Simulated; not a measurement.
Harmonic frequencies (cm⁻¹) at PBE0-D4/def2-TZVP from the program: 137, 164, 269, 286, 456, 490, 604, 772, 878, 934, 960, 1006, 1033, 1052, 1228, 1296, 1442, 1668, 2207, 2586, 2672, 3135, 3137, 3218.

Problem. Which molecule is it?
A. `C[C]1=[C](O)[AlH]1`
B. `C#C[SiH2]N`
C. `BC=C=C=C`
D. `[AlH2][CH]1N[SiH2]1`

Solution. C.

Wall-clock times of runs on species here: PBE0-D4/def2-TZVP vibrational analysis (4 runs), 2.3 to 4.2 min each. They ran on 2 threads of various Arm Neoverse and Intel Xeon processors. Shared hosts; development build.
